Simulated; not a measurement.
Reactions of CH6GeOSe (`C[Se][GeH2][OH]`).

Program: an electronic-structure code. Geometries: PBE0-D4/def2-TZVP. ΔE: electronic, gas phase. CCSD(T)/CBS is the MP2 limit (def2-TZVPP, def2-QZVPP) plus CCSD(T) − MP2 in def2-TZVPP, frozen cores. This one scheme is used for every species. Functionals use def2-TZVPP. def2 core potentials past Kr. For Ge, Se, Te outer-core shells are correlated without core-valence functions, which leaves a few kJ/mol of doubt a bond. Scalar relativity is left out up to krypton. Each species was taken in one conformer, which may not be the lowest.

| reaction | CCSD(T)/CBS(def2) (kJ/mol) |
| --- | --- |
| `C[Se][GeH2][OH]` + H₂Te → `[OH][GeH2][TeH]` + `C[SeH]` | -2 |
| `C[Se][GeH2][OH]` + `[SiH3][SeH]` → `C[Se][Se][SiH3]` + `[OH][GeH3]` | ? |
| `C[Se][GeH2][OH]` + `N[SiH](O)F` → `[OH][GeH2][NH][SiH](O)F` + `C[SeH]` | 31 |
| `C[Se][GeH2][OH]` + `[OH][AlH2]` → `C[Se][AlH][OH]` + `[OH][GeH3]` | -50 |
| `C[Se][GeH2][OH]` + CH₄ → dimethyl selenide + `[OH][GeH3]` | ? |
| `C[Se][GeH2][OH]` + `CO[Si]O` → `CO[Si]OC` + `[OH][GeH2][SeH]` | 65 |
| `C[Se][GeH2][OH]` + NH₃ → `[NH2][GeH2][OH]` + `C[SeH]` | ? |
| `C[Se][GeH2][OH]` + `OBO` → `C[Se]B(O)O` + `[OH][GeH3]` | 19 |
| `C[Se][GeH2][OH]` + `C=CC(C)C` → `C=CC(C)(C)C` + `[OH][GeH2][SeH]` | -13 |

(1) Fill in the missing values. (An estimate is asked.)

Largest T1 diagnostic: 0.014, for `CO[Si]O`.

## Answers

(1) The calculation gave: `C[Se][GeH2][OH]` + `[SiH3][SeH]` → `C[Se][Se][SiH3]` + `[OH][GeH3]`: +51.8 kJ/mol; `C[Se][GeH2][OH]` + CH₄ → dimethyl selenide + `[OH][GeH3]`: +119.5 kJ/mol; `C[Se][GeH2][OH]` + NH₃ → `[NH2][GeH2][OH]` + `C[SeH]`: +60.0 kJ/mol.

Wall times of runs on species here (3 to 18 atoms): PBE0-D4/def2-TZVPP single point (22 runs), 0.25 to 6.5 s each on 2 to 4 threads, plus one NVIDIA H100 GPU for 2 of the runs; PBE0-D4/def2-TZVP vibrational analysis (15 runs), 1.5 s to 3 min each on 2 to 4 threads. They ran on various AMD EPYC, Arm Neoverse and Intel Xeon processors (where recorded). Some hosts and some GPUs were shared, and the program was a development build.
